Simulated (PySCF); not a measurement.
Compound: C7H4ClO2 (doublet state).
Bonds: O1–C2 (double), C2–O3, C2–C4, C4–C5 (aromatic), C5–C6 (aromatic), C6–C7 (aromatic), C7–Cl8, C7–C9 (aromatic), C9–C10 (aromatic), C4–C10 (aromatic). Hydrogens: H11 on O3; H12 on C5; H13 on C9; H14 on C10.

Structure optimised with GFN2-xTB, isolated species. This method treats the open shell by occupation alone, without spin polarisation.

(1) What internal coordinates does the optimisation give?

Results:

(1) 
```
   bond  length (Å)     order
  O1=C2       1.205    double
  C2–O3       1.340    single
  C2–C4       1.479    single
  C4–C5       1.405  aromatic
  C5–C6       1.356  aromatic
  C6–C7       1.367  aromatic
 C7–Cl8       1.722    single
  C7–C9       1.399  aromatic
 C9–C10       1.379  aromatic
 C4–C10       1.393  aromatic
 O3–H11       0.970    single
 C5–H12       1.078    single
 C9–H13       1.079    single
C10–H14       1.080    single
```

Orders are formal, as drawn. A selection of angles:
```
     angle  degrees
  O1–C2–O3    122.4
  O1–C2–C4    124.2
  O3–C2–C4    113.5
 C2–O3–H11    109.9
  C2–C4–C5    121.3
 C2–C4–C10    119.3
 C5–C4–C10    119.4
  C4–C5–C6    117.4
 C4–C5–H12    120.0
 C6–C5–H12    122.6
  C5–C6–C7    124.9
 C6–C7–Cl8    122.4
  C6–C7–C9    117.8
 Cl8–C7–C9    119.8
 C7–C9–C10    119.3
 C7–C9–H13    119.4
C10–C9–H13    121.3
C9–C10–H14    120.4
 C4–C10–C9    121.2
C4–C10–H14    118.3
```

Torsions: O1–C2–C4–C5 180° (antiperiplanar); H11–O3–C2–O1 0° (synperiplanar).

C10 (carbon bonded to 2 C and H) is planar (angles 121.2°, 120.4° and 118.3°, sum 360.0°, 0.00 Å off the plane of its three neighbours). C2 (carbon bonded to C and 2 O) is planar (angles 124.2°, 122.4° and 113.5°, sum 360.0°, 0.00 Å off the plane of its three neighbours). The C–C distances run from 1.356 Å (C5–C6, aromatic) to 1.479 Å (C2–C4, drawn single), a spread of 0.123 Å. C6 (carbon bonded to 2 C) is bent (angle 124.9°). The 2 C–O bonds span 1.205 Å (O1=C2, drawn double) to 1.340 Å (C2–O3, drawn single), a spread of 0.135 Å. C7 (carbon bonded to 2 C and Cl) is planar (angles 122.4°, 119.8° and 117.8°, sum 360.0°, 0.00 Å off the plane of its three neighbours). C4 (carbon bonded to 3 C) is planar (angles 121.3°, 119.4° and 119.3°, sum 360.0°, 0.00 Å off the plane of its three neighbours).

Point group: Cs (tolerance 0.08 Å). No GFN2-xTB frequencies stand behind this structure, so it isn't proved a minimum. Torsions: O1–C2–O3–H 0°, O1–C2–C4–C5 180°.

One conformer stands for the species.

All values are computed, not measured.

The calculation behind this (14 atoms in its input) took 75 s on one thread (processor not recorded).
